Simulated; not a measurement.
`B[C]1([AlH2])CC1` + `[OH][GaH2]` → `[AlH2][O][GaH2]` + `BC1CC1`  (ligand exchange at the Al–C bond)

Calculated with an electronic-structure code (gas phase, PBE0-D4/def2-TZVP geometries, no zero-point term in ΔE). CCSD(T)/CBS adds triple-zeta CCSD(T) − MP2 to the extrapolated MP2 energy (def2 sets, frozen cores). For Ga outer-core shells are correlated without core-valence functions, which leaves a few kJ/mol of doubt a bond. Scalar relativity is left out up to krypton.

| species | MP2/def2-TZVPP energy (Eh) |
| --- | --- |
| `B[C]1([AlH2])CC1` | -385.54537 |
| `[OH][GaH2]` | -2000.38938 |
| `[AlH2][O][GaH2]` | -2243.01626 |
| `BC1CC1` | -142.97698 |

Task: Work out ΔE.

Result: ΔE = (-2243.01626) + (-142.97698) − (-385.54537) − (-2000.38938) = -0.05849 Eh = -1.59 eV. CCSD(T)/CBS gives -1.56 eV.

Largest T1 diagnostic among the species: 0.015.

In def2-TZVPP, CCSD(T) changes the Hartree–Fock value by +0.27 eV (the triples alone add +0.05 eV) and MP2 changes it by +0.27 eV. The D4 term adds +0.06 eV with B3LYP and +0.03 eV with PBE0; it sums over pairs of atoms, weighted by their polarisabilities, and B3LYP, whose exchange is more repulsive, gets the larger term.

B3LYP here is the variant with VWN-RPA as its local correlation; programs differ in this.

Wall times of runs on species here (5 to 13 atoms): PBE0-D4/def2-TZVPP single point (4 runs), 2.2 to 3.2 s each on 2 to 4 threads; PBE0-D4/def2-TZVP vibrational analysis (3 runs), 65 s to 2.6 min each on 2 threads. They ran on Arm Neoverse V1 or Arm Neoverse V2 (where recorded). Some hosts were shared, and the program was a development build.
